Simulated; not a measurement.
## Reading a saddle point

A first-order saddle point of C2H7GaO, singlet, PBE0-D4/def2-TZVP, with one imaginary mode of 439i cm⁻¹:

```xyz
11
angstrom
Ga 0.4719 1.7673 0.3767
O 1.3236 -0.1109 0.3274
C 0.3922 -0.4748 -0.4377
C -0.6796 -1.4000 0.0254
H -0.6640 1.0464 -0.5926
H -0.0543 1.8557 1.8402
H 1.4457 2.6779 -0.4276
H 0.5335 -0.3975 -1.5265
H -0.2649 -2.4141 -0.0293
H -0.9467 -1.1976 1.0621
H -1.5573 -1.3524 -0.6182
```

Program: an electronic-structure code. Basis: def2-TZVPP and def2-QZVPP. Cores are frozen in the correlated methods. Filled d shells of the heavier atoms are correlated. The def2 sets are not built for correlating such inner shells, so the correlated values are less sure here. Extrapolation: Hartree–Fock as exp(−7.88 √X), correlation as X^−2.97.

**Question.** Which contacts change along the imaginary mode, and what lies on either side? (A judgement: the text doesn't fix the answer.)

**Answer.** Computed: The step is C₂H₇GaO ([CH3][CH2][O][GaH2]) → C₂H₄O (CC=O) + GaH₃ (still joined by a long Ga–O bond), with the molecules in contact on both sides. Shortening one way: Ga1–H5; lengthening the same way: Ga1–O2, C3–H5.
```json
{"pair": "Ga1–H5", "one side (Å)": "2.84", "saddle (Å)": "1.66", "other side (Å)": "1.59"}
{"pair": "Ga1–O2", "one side (Å)": "1.78", "saddle (Å)": "2.06", "other side (Å)": "2.14"}
{"pair": "C3–H5", "one side (Å)": "1.10", "saddle (Å)": "1.86", "other side (Å)": "2.92"}
```

**Question.** Which side is lower, and how far does the saddle lie above each? (To be estimated.)

**Answer.** The calculation gives: The side with Ga1–O2, C3–H5 short is lower by 86.9 kJ/mol; the saddle lies 141.3 kJ/mol above it and 54.4 kJ/mol above the other (CCSD(T) at an estimated basis limit (MP2 extrapolated from triple and quadruple zeta, plus CCSD(T) − MP2 in triple zeta); electronic energies).

T1 diagnostic: at most 0.017.

Such eliminations are a main way in which metal alkyl precursors decompose in metal-organic vapour deposition.

Labels in which every atom is bracketed show which atoms are joined, not bond orders.

For scale, one of the runs: CCSD(T)/def2-TZVPP, 239 basis functions, launched by `dft run in.yaml --threads 4 --pin off --events-out ev --progress --plain --max-ram 9574MiB`. The run took 2.6 min on 4 CPU threads of an Arm Neoverse V1 (shared host), with 4.7 GiB of host memory at its peak.
